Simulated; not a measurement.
An input meant for the cluster B2W2 (charge 0, singlet).

```yaml
crystal:
  periodic: [false, false, false]
  atoms:
    - {symbol: W, position_ang: [1.133954, -0.069282, 0.374712]}
    - {symbol: W, position_ang: [-1.139067, 0.052707, 0.361676]}
    - {symbol: B, position_ang: [0.080695, 1.467698, -0.334809]}
    - {symbol: B, position_ang: [-0.075582, -1.451133, -0.401579]}
basis:
  gaussian: {orbitals: def2-SVP, final_grid: {core_spheres: 8, valence_spheres: 7, degree: 23}}
hamiltonian: {xc: {name: CCSD(T)}, dispersion: d3bjatm}
scf: {omitted_lower_state_checks: [starts]}
output: {forces: true}
```

```sh
$ dft run in.yaml --threads 4 --pin off --events-out ev --progress --plain --max-ram 3916MiB
```

Shortened log:

```
Error: YAML parse error: error: line 10 column 19: hamiltonian.xc: no functional is named "CCSD(T)"; the names, which are not case-sensitive, are SVWN5, SPW92, PBE, PBE0, PBEsol, revPBE, revPBE0, RPBE, rPW86-PBE, HSE06, wPBEh, LC-wPBE, HISS, HF, BLYP, B3LYP, B3LYP5, BHLYP, CAM-B3LYP, r2SCAN, r2SCANh, r2SCAN0, r2SCAN50, B97, wB97, wB97X, wB97X-V, B97M-V, wB97M-V, B2PLYP, B2GP-PLYP, PBE0-DH, PBE-QIDH
 8 | basis:
 9 |   gaussian: {orbitals: def2-SVP, final_grid: {core_spheres: 8, valence_spheres: 7, …
10 | hamiltonian: {xc: {name: CCSD(T)}, dispersion: d3bjatm}
11 | scf: {omitted_lower_state_checks: [starts]}
12 | output: {forces: true}
```

In this input the method's name isn't one that the program takes here. The input was rejected before any iteration.

Timing: the calculation behind this (4 atoms in its input) lasted 0.05 s of wall time on 4 threads of Arm Neoverse V2. The host was shared, so the time is rough. The program was a development build.
